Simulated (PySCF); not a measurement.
The complex [Ti(NCH)5]2+ (charge +2) contains Ti(II), shell d2. The structure is a model geometry with rigid ligands and bond lengths from ionic radii and apical angle changed to 105.00°, not a minimum; coordination square pyramidal, point group C4v, metal–donor distances 2.22 Å.

```
16

Ti    0.000    0.000    0.000
N     0.000    0.000    2.220
C     0.000    0.000    3.370
H     0.000    0.000    4.450
N     2.144    0.000   -0.575
C     3.255    0.000   -0.872
H     4.298    0.000   -1.152
N    -2.144    0.000   -0.575
C    -3.255    0.000   -0.872
H    -4.298    0.000   -1.152
N     0.000    2.144   -0.575
C     0.000    3.255   -0.872
H     0.000    4.298   -1.152
N     0.000   -2.144   -0.575
C     0.000   -3.255   -0.872
H     0.000   -4.298   -1.152
```

Method (PySCF 2.14, density fitting): CASSCF(2,5) with orbitals averaged over all microstates of the shell, strongly contracted NEVPT2 on the averaged canonical orbitals; basis x2c-TZVPall on the metal, x2c-SVPall elsewhere; spin-free X2C; gas phase; spin-orbit coupling by state interaction with the mean-field operator over all roots.

(1) What is the ground state?

(2) List the excited states of the same spin.

(3) Which is the lowest state of another spin?

(4) Give the fitted ligand-field and repulsion parameters.

(5) What magnetic behaviour follows?

The geometry is a model, and the complex may not exist in this form. The ground state is orbitally degenerate in this regular structure, which would distort (Jahn–Teller), so its moment is that of the undistorted model.

The job took 14 s on one thread of Intel Xeon 6975P-C (shared host), with 213 basis functions and a peak of 0.59 GiB, launched as `OMP_NUM_THREADS=1 python lf_run.py task.json out`.

Answers

(1) 3E (S = 1, orbital degeneracy 2), orbital occupations from the lowest 0.9 0.5 0.5 0.1 0.0, by NEVPT2.

(2) By NEVPT2: 3A2 at 1290 cm⁻¹; 3B2 at 3601 cm⁻¹; 3E at 9441 cm⁻¹ (1059 nm); 3E at 17905 cm⁻¹ (558 nm); 3B1 at 19116 cm⁻¹ (523 nm); 3A2 at 21990 cm⁻¹ (455 nm). The strongest, at 3601 cm⁻¹, has f = 4.1e-04.

(3) 1A1 at 8940 cm⁻¹ by NEVPT2; CASSCF alone puts it at 11001 cm⁻¹ above the same ground state.

(4) At CASSCF level (the NEVPT2 levels don't fit a ligand-field model well): orbital energies 0, 762, 762, 5014, 14252 cm⁻¹; B = 770 cm⁻¹; C = 3013 cm⁻¹; B over its free-ion value at the same level 0.867; rms of the fit 345 cm⁻¹; ζ = 111 cm⁻¹ (free ion 123).

(5) Degenerate or low-lying orbital states mix with the ground state, so no spin-only Hamiltonian applies. The lowest spin-orbit level is 1-fold; the next lies at 6.0 cm⁻¹. The two lowest states form a pseudo-doublet split by 6.027 cm⁻¹ with g_z = 1.94. μeff is 2.92 μB at 300 K and 1.31 μB at 10 K; the spin-only value is 2.83 μB.
